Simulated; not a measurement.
```yaml
crystal:
  periodic: [false, false, false]
  atoms:
    - {symbol: C, position_ang: [-3.259791, 2.119609, -0.996105]}
    - {symbol: C, position_ang: [-2.460650, 1.436394, 0.161201]}
    - {symbol: N, position_ang: [-1.504824, 0.535317, -0.392659]}
    - {symbol: C, position_ang: [-1.947755, -0.575474, -0.958232]}
    - {symbol: Hf, position_ang: [0.412687, 0.884024, -0.272541]}
    - {symbol: O, position_ang: [0.670081, 2.243817, 1.156050]}
    - {symbol: O, position_ang: [1.458958, 1.503910, -1.866427]}
    - {symbol: N, position_ang: [1.397997, -0.936815, 0.469406]}
    - {symbol: C, position_ang: [0.753611, -1.807559, 1.431380]}
    - {symbol: C, position_ang: [2.700645, -1.424137, -0.009065]}
    - {symbol: C, position_ang: [3.749491, -1.548021, 0.746177]}
    - {symbol: H, position_ang: [-4.027134, 2.867269, -0.518004]}
    - {symbol: H, position_ang: [-2.812692, 2.846396, -1.546698]}
    - {symbol: H, position_ang: [-4.061684, 1.467977, -1.476356]}
    - {symbol: H, position_ang: [-2.154093, 2.343289, 0.626076]}
    - {symbol: H, position_ang: [-3.194107, 0.787027, 0.983628]}
    - {symbol: H, position_ang: [-1.010331, -1.258710, -1.221328]}
    - {symbol: H, position_ang: [-2.577814, -0.341958, -1.960772]}
    - {symbol: H, position_ang: [-2.712706, -1.205815, -0.310713]}
    - {symbol: H, position_ang: [1.078124, 2.734476, 1.689672]}
    - {symbol: H, position_ang: [1.302380, 1.458692, -2.736057]}
    - {symbol: H, position_ang: [1.303946, -1.712735, 2.322224]}
    - {symbol: H, position_ang: [-0.219116, -1.119996, 1.685618]}
    - {symbol: H, position_ang: [0.459559, -2.731956, 1.084251]}
    - {symbol: H, position_ang: [2.802949, -1.073616, -1.010595]}
    - {symbol: H, position_ang: [2.213016, -2.403904, -0.574595]}
    - {symbol: H, position_ang: [4.023189, -0.455740, 1.034930]}
    - {symbol: H, position_ang: [4.567058, -2.096343, 0.087938]}
    - {symbol: H, position_ang: [3.396175, -2.134686, 1.614649]}
basis:
  gaussian: {orbitals: def2-mTZVPP, point_charges: [{charge: 2.00, position_ang: [7.699, 0.992, 0.907]}]}
total_charge: 4
magnetization: {spin_polarized: true, initial_magnetization: 0}
hamiltonian: {xc: {name: r2SCAN}}
output: {forces: true}
```

```sh
$ dft run in.yaml --threads 11 --pin off --events-out ev --progress --plain --max-ram 174080MiB --backend cuda --devices 0, --max-vram 75GiB
```

It prints (some lines left out):

```
Functional definition: r2SCAN
3086 factors; their error is unknown
mean field evaluation 1: about -14705.4747 eV, gradient 1.5e2 eV
mean field evaluation 2: about -12207.8814 eV, gradient 5.0e2 eV
mean field evaluation 4: about -14547.1257 eV, gradient 2.1e2 eV
mean field evaluation 8: about -14819.3687 eV, gradient 4.8e0 eV
mean field evaluation 16: about -14820.7716 eV, gradient 7.2e-3 eV
mean field -14821.27632185 eV, -544.6718586059 hartree, gradient 2.5e-5 eV, S^2 1.483582; 12 other end points of the search recorded, 0 dependent functions left out
reference -14821.27633808 eV, -544.6718592026 hartree; 46, 46 occupied and 290, 290 virtual orbitals, 3086 factors
Total energy: -14821.27633808 eV, -544.6718592026 hartree
Atom 0 at    -3.259791     2.119609    -0.996105 Å, force    -3.710929    -0.973974     2.372055 eV/Å
Atom 1 at    -2.460650     1.436394     0.161201 Å, force    -2.790117    -2.817516     0.318645 eV/Å
Atom 2 at    -1.504824     0.535317    -0.392659 Å, force    -3.949395     2.475451     1.802117 eV/Å
Atom 3 at    -1.947755    -0.575474    -0.958232 Å, force    -0.003928    -4.623620    -1.802336 eV/Å
Atom 4 at     0.412687     0.884024    -0.272541 Å, force     5.905418     3.531131     0.854652 eV/Å
Atom 5 at     0.670081     2.243817     1.156050 Å, force    -5.835281    -8.853601    -9.208722 eV/Å
Atom 6 at     1.458958     1.503910    -1.866427 Å, force    -0.088707    -0.725034     7.312425 eV/Å
Atom 7 at     1.397997    -0.936815     0.469406 Å, force     1.388747    -2.006181    -0.422933 eV/Å
Atom 8 at     0.753611    -1.807559     1.431380 Å, force    -3.324318     6.401525     0.553928 eV/Å
Atom 9 at     2.700645    -1.424137    -0.009065 Å, force    -8.595849     0.308870    -5.918892 eV/Å
Atom 10 at     3.749491    -1.548021     0.746177 Å, force     6.807103    -1.323512     3.327310 eV/Å
Atom 11 at    -4.027134     2.867269    -0.518004 Å, force    -0.414485    -0.476159    -0.692739 eV/Å
Atom 12 at    -2.812692     2.846396    -1.546698 Å, force     2.427258     2.185078    -1.759363 eV/Å
Atom 13 at    -4.061684     1.467977    -1.476356 Å, force    -0.136430    -0.011293     0.657259 eV/Å
Atom 14 at    -2.154093     2.343289     0.626076 Å, force     1.395109     1.024780     0.872326 eV/Å
Atom 15 at    -3.194107     0.787027     0.983628 Å, force     1.334384     1.717471    -2.366320 eV/Å
Atom 16 at    -1.010331    -1.258710    -1.221328 Å, force    -2.031526     0.812697    -0.028616 eV/Å
Atom 17 at    -2.577814    -0.341958    -1.960772 Å, force     0.555264    -0.453582     1.141466 eV/Å
Atom 18 at    -2.712706    -1.205815    -0.310713 Å, force     0.701406     0.767789    -1.118843 eV/Å
Atom 19 at     1.078124     2.734476     1.689672 Å, force     5.489675     7.094289     7.512916 eV/Å
Atom 20 at     1.302380     1.458692    -2.736057 Å, force    -0.771710     0.024541    -6.384022 eV/Å
Atom 21 at     1.303946    -1.712735     2.322224 Å, force     0.966392    -0.704471     1.849200 eV/Å
Atom 22 at    -0.219116    -1.119996     1.685618 Å, force     1.549850    -2.166437    -0.030335 eV/Å
Atom 23 at     0.459559    -2.731956     1.084251 Å, force    -0.383173    -2.663008    -0.775901 eV/Å
Atom 24 at     2.802949    -1.073616    -1.010595 Å, force     0.722880     1.138130    -1.708408 eV/Å
Atom 25 at     2.213016    -2.403904    -0.574595 Å, force     0.764986     0.400047     0.694044 eV/Å
Atom 26 at     4.023189    -0.455740     1.034930 Å, force     0.142278    -1.640402     0.211729 eV/Å
Atom 27 at     4.567058    -2.096343     0.087938 Å, force    -1.152046     1.004293     1.793446 eV/Å
Atom 28 at     3.396175    -2.134686     1.614649 Å, force     1.276602     0.089947     0.738209 eV/Å
Dipole moment:    -2.724569    -1.393263    -0.257986 e Å
```

In this input the charge is far from anything that the molecule holds. The calculation finished and met its thresholds. The result belongs to that input, not to the molecule as meant.
